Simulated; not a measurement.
CH3B2FO (`BB1OC1F`). The species carries charge 0 and has multiplicity 1.

| atom | x (Å) | y (Å) | z (Å) |
| --- | --- | --- | --- |
| B1 | -1.5029 | 0.2329 | -0.7404 |
| B2 | 0.0386 | 0.1735 | -0.1821 |
| O3 | 1.2478 | 0.7845 | -0.1763 |
| C4 | 1.1999 | -0.3790 | 0.6397 |
| F5 | 1.2879 | -0.1033 | 1.9621 |
| H6 | -1.8091 | -0.3014 | -1.7651 |
| H7 | -2.3715 | 0.7461 | -0.1002 |
| H8 | 1.9092 | -1.1533 | 0.3622 |

Problem. What are the harmonic wavenumbers in cm⁻¹ at PBE0-D4/def2-TZVP (finite differences of forces, unscaled)? (Best estimate.)

Solution. Computed: 157, 220, 306, 434, 519, 647, 745, 882, 902, 992, 1106, 1169, 1200, 1344, 1527, 2598, 2674, 3168.

Problem. Is this a minimum?

Solution. Yes, all 18 modes are real.

Problem. Give the ideal-gas thermochemistry at 298.15 K and 1 bar (rigid rotor, harmonic oscillator; point group C1, symmetry number 1).

Solution. Zero-point energy 123.1 kJ/mol; H(298) − E = 139.7 kJ/mol; entropy 303.9 J/(mol·K), of which translation 162.1, rotation 105.8, vibration 36.0; G(298) − E = 49.0 kJ/mol.

Problem. And at 400, 500, 600, 800 and 1000 K?

Solution. 
```tsv
T (K)	H − E (kJ/mol)	S (J/mol/K)	G − E (kJ/mol)
400	149.1	330.9	16.7
500	159.8	354.8	-17.6
600	171.7	376.5	-54.2
800	198.2	414.5	-133.4
1000	227.2	446.9	-219.6
```

Wall times of runs on this molecule (8 atoms): PBE0-D4/def2-TZVP relaxation, 34 s; PBE0-D4/def2-TZVP vibrational analysis, 1.8 min. They ran on 2 threads of Arm Neoverse V1. The hosts were shared with other jobs. The program was a development build.
